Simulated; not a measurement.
The numbers below are computed, except where a source is named.
Numerical settings for neutral francium, [Rn] 7s1. Level of theory: scalar-relativistic Kohn-Sham, PBE, spin-polarised, spherical densities, finite nucleus; open shells are filled with parallel spins first (spin-orbit coupling, left out, can overturn this in heavy ions); Fermi nuclear charge, rms radius 5.6951 fm (a radial shooting solver on a logarithmic mesh with Libxc functionals). The defaults (mesh step 0.008 in ln r, mesh end at 40 bohr or more with all orbitals vanishing there, Anderson mixing 0.5 over 9 steps, residual threshold near 1e-9 with the energy settled to 1e-9 hartree or 1e-11 of itself, here a cap of 93 iterations) give E = -24248.405 hartree and 7s at -2.354 eV in 15 iterations. Run on one thread of a shared host, so times are rough (Intel(R) Xeon(R) 6975P-C): 0.25 s of CPU time, 0.25 s wall, 15 iterations on 2440 mesh points. One setting is changed at a time: mesh step in ln r 0.005; mesh step in ln r 0.003; mesh step in ln r 0.05; mesh end (bohr) 20; mesh end (bohr) 3; residual threshold 1e-13; residual threshold 0.1; mixing 1; linear mixing, mixing 0.05; linear mixing, mixing 0.5; mixing history 2; iteration cap 3. Which runs fail to converge, and which converge to a wrong energy?

Answer. Not converged within the cap: residual threshold 1e-13; linear mixing, mixing 0.05; iteration cap 3. Settled on a wrong energy, with an occupied level pushed above zero by the early mesh end: mesh end (bohr) 3 (+4.8 hartree). Apart from these: no run marked as converged misses the energy by more than 1 mhartree.
